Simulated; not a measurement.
CS$_{2}$, singlet, at a GFN2-xTB geometry.

Input for the program:
Input:
```yaml
crystal:
  periodic: [false, false, false]
  atoms:
    - {symbol: S, position_ang: [-0.00000000, -0.00000000, -1.55012521]}
    - {symbol: C, position_ang: [0.00000000, 0.00000000, 0.00000000]}
    - {symbol: S, position_ang: [0.00000000, 0.00000000, 1.55012521]}
basis:
  gaussian:
    orbitals: 6-31G*
magnetization: {spin_polarized: false}
correlation: {method: mp2}
```

### Question
What does this run give for the total energy, number of basis functions?

### Answer

| Quantity | Result |
|---|---|
| total energy | -833.2644 Eh |
| number of basis functions | 53 |
